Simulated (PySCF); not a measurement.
## Finite-field polarisability of Ba²⁺ (barium, charge +2)

[Xe], closed-shell 1S. All numbers are calculated (PySCF 2.14, scalar relativity by spin-free X2C-1e, in ANO-RCC-VTZP (8s7p4d2f1g, 72 functions)). Frozen: [Kr] 4d10. Energy changes in a uniform field (μhartree):

| axis | F (au) | HF | MP2 | CCSD | CCSD(T) |
| --- | --- | --- | --- | --- | --- |
| x | 0.0046 | -101.934 | -102.346 | -102.128 | -102.205 |
| x | 0.0092 | -407.808 | -409.457 | -408.585 | -408.894 |

(1) Derive α along x at CCSD(T) from the two fields.

(2) And the mean polarisability at each level?

The basis has no added diffuse functions, which lowers α.

## Answers

(1) With ΔE = −αF²/2 − γF⁴/24, α = −(16 ΔE(F) − ΔE(2F))/(6F²) = 9.660 bohr³.

(2) HF 9.634, MP2 9.673, CCSD 9.652, CCSD(T) 9.660 bohr³.
